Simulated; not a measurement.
Ds, configuration [Rn] 5f14 6d9 7s1 (a chosen configuration; the ground configuration is not known). All-electron calculation, Dirac Kohn-Sham, exchange-only B88, spin-unpolarised, spherical densities, finite nucleus; open shells fill j = l - 1/2 first; Fermi nuclear charge, rms radius 6.05 fm (estimated from 0.836 A^(1/3) + 0.57 fm). Program: a radial shooting solver on a logarithmic mesh with Libxc functionals.

Radial electron density D(r) = 4 pi r^2 rho(r):

```
   r/bohr * D(r) (the largest magnitude, 223, reaches the edge; | marks zero)
0.0004582 |      *
0.0006361 |         *
 0.000883 |             *
 0.001226 |                   *
 0.001702 |                          *
 0.002343 |                                 *
 0.003253 |                                         *
 0.004516 |                                              *
 0.006268 |                                               *
 0.008702 |                                            *
  0.01208 |                                        *
  0.01677 |                                         *
  0.02328 |                                                 *
  0.03232 |                                                      *
   0.0445 |                                                *
  0.06178 |                                             *
  0.08576 |                                                      *
    0.119 |                                              *
   0.1653 |                                     *
   0.2294 |                                          *
   0.3185 |                        *
   0.4421 |                *
   0.6137 |               *
   0.8452 |        *
    1.173 |    *
    1.629 | *
    2.261 |*
    3.139 *
    4.357 *
    6.048 *
    8.396 *
```

D(r) has 5 maxima, at r = 0.00588, 0.0318, 0.0914, 0.217, 0.502 bohr, and minima at 0.0138, 0.0557, 0.158, 0.428 bohr, inside which lie 2.23, 10.56, 30.23, 63.50 electrons.

The run behind this needed 0.2 s on one thread (processor not recorded).
